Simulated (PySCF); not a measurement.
Job file and geometry (Å, from GFN2-xTB) of an NMR shielding run on SMILES FC[C@@H]1C[C@H](F)OCC[SiH2]1, C6H12F2OSi, GIAO PBE0/pcSseg-1 NMR shielding, non-relativistic, gas phase in PySCF; density fitting, a coarse starting grid and PySCF grid level 2 are the driver's defaults:

```
$ OMP_NUM_THREADS=1 python probes_run.py task.json out

{"job": {"kind": "nmr", "xc": "PBE0", "basis": "pcSseg-1"}, "charge": 0, "multiplicity": 1}
F      2.696618    -0.674557     1.440774
C      2.577043    -0.676483     0.070972
C      1.182699    -0.239059    -0.346715
C      0.993112     1.250417    -0.065777
C     -0.460707     1.621060    -0.308853
F     -0.617939     2.994645    -0.247329
O     -1.252763     1.049581     0.663515
C     -2.360135     0.278313     0.214375
C     -1.846124    -1.064863    -0.288063
Si    -0.137906    -1.326177     0.532882
H      2.785210    -1.700080    -0.254242
H      3.354036    -0.000647    -0.305457
H      1.120232    -0.399376    -1.428565
H      1.220354     1.463150     0.980094
H      1.635514     1.866650    -0.699090
H     -0.778450     1.342317    -1.326558
H     -2.936839     0.832223    -0.535401
H     -2.975852     0.146244     1.105150
H     -2.539301    -1.859783    -0.028276
H     -1.757421    -1.068230    -1.374608
H     -0.160832    -1.101095     1.971891
H      0.249041    -2.714863     0.228432
```

Problem. Write the output of this run.

Solution. 
```
coarse grid: 18840 points
cycle   1  E = -799.3146019338  dE =  1.270e+00  |g| = 8.363e-01  |ddm| = 4.101e+00
cycle   2  E = -799.2208246042  dE =  9.378e-02  |g| = 1.154e+00  |ddm| = 1.460e+00
cycle   3  E = -799.4373985522  dE = -2.166e-01  |g| = 9.037e-02  |ddm| = 8.985e-01
cycle   4  E = -799.4385434631  dE = -1.145e-03  |g| = 4.723e-02  |ddm| = 9.725e-02
cycle   5  E = -799.4390169499  dE = -4.735e-04  |g| = 8.405e-03  |ddm| = 4.342e-02
cycle   6  E = -799.4390269347  dE = -9.985e-06  |g| = 3.797e-03  |ddm| = 8.457e-03
cycle   7  E = -799.4390294291  dE = -2.494e-06  |g| = 5.914e-04  |ddm| = 3.121e-03
final grid: 178056 points
cycle   8  E = -799.5233047783  dE = -5.855e-05  |g| = 1.276e-02  |ddm| = 3.387e-02
cycle   9  E = -799.5232753845  dE =  2.939e-05  |g| = 1.815e-02  |ddm| = 2.175e-02
cycle  10  E = -799.5233377850  dE = -6.240e-05  |g| = 1.388e-03  |ddm| = 1.277e-02
cycle  11  E = -799.5233381712  dE = -3.862e-07  |g| = 3.149e-04  |ddm| = 1.616e-03
cycle  12  E = -799.5233381882  dE = -1.698e-08  |g| = 1.376e-04  |ddm| = 3.904e-04
cycle  13  E = -799.5233381912  dE = -3.022e-09  |g| = 3.649e-05  |ddm| = 1.237e-04
cycle  14  E = -799.5233381914  dE = -2.058e-10  |g| = 7.195e-06  |ddm| = 3.202e-05
converged SCF energy = -799.5233381914

GIAO shielding tensors (ppm)
atom      isotropic    diamagn.    paramagn.     s11        s22        s33       span
  0 F      420.416     475.255     -54.839    374.910    421.438    464.899     89.990
  1 C       98.482     238.866    -140.384     63.189     86.986    145.272     82.083
  2 C      158.292     253.563     -95.271    143.872    156.221    174.783     30.911
  3 C      146.668     250.422    -103.755    119.551    153.922    166.530     46.979
  4 C       68.650     244.810    -176.160     45.171     70.813     89.966     44.794
  5 F      313.645     470.726    -157.080    221.679    347.294    371.964    150.285
  6 O      210.986     401.811    -190.825    163.362    198.303    271.293    107.932
  7 C      117.676     243.059    -125.383     88.540     98.081    166.406     77.866
  8 C      167.821     256.951     -89.130    137.114    176.260    190.090     52.976
  9 Si     392.540     880.113    -487.574    346.667    398.078    432.875     86.208
 10 H       26.723      28.076      -1.353     22.369     26.555     31.245      8.875
 11 H       26.772      27.592      -0.820     21.988     26.857     31.469      9.481
 12 H       31.085      33.625      -2.540     27.775     28.920     36.561      8.786
 13 H       29.373      31.419      -2.046     25.810     29.353     32.955      7.144
 14 H       29.688      31.253      -1.566     24.822     28.447     35.794     10.971
 15 H       26.579      32.219      -5.640     23.819     26.417     29.501      5.682
 16 H       27.595      28.577      -0.983     22.250     27.517     33.017     10.767
 17 H       27.574      28.621      -1.047     22.428     26.696     33.599     11.171
 18 H       30.394      30.477      -0.083     25.631     27.616     37.935     12.304
 19 H       30.270      32.978      -2.707     27.445     27.980     35.386      7.941
 20 H       27.240      29.789      -2.550     24.119     25.679     31.921      7.801
 21 H       27.633      30.197      -2.564     23.462     26.112     33.325      9.863
```

Problem. Turn these shieldings into chemical shifts. Chemical shifts δ = σref − σ; 19F (σ = 170.95 ppm) vs CFCl3; 13C (σ = 186.93 ppm), 29Si (σ = 349.16 ppm), 1H (σ = 31.72 ppm) vs TMS; 17O (σ = 336.08 ppm) vs H2O, all at this level.

Solution. Averaging equivalent atoms: F 5: -142.7; F 0: -249.5; C 4: 118.3; C 1: 88.4; C 7: 69.2; C 3: 40.3; C 2: 28.6; C 8: 19.1; O 6: 125.1; Si 9: -43.4; H 15: 5.14; H 10: 4.99; H 11: 4.95; H 20: 4.48; H 17: 4.14; H 16: 4.12; H 21: 4.08; H 13: 2.34; H 14: 2.03; H 19: 1.45; H 18: 1.32; H 12: 0.63 ppm. Unscaled 19F shifts against computed CFCl3 carry errors that often reach 10 to 50 ppm. Experimental scales use liquid or dissolved standards, which lie at an offset from isolated H2O (liquid H2O: subtract about 36 ppm).

Size and cost of the density-fitted run: 237 basis functions, 2.6 min wall time on 1 thread of an Intel Xeon, shared host; peak memory 1.1 GiB.
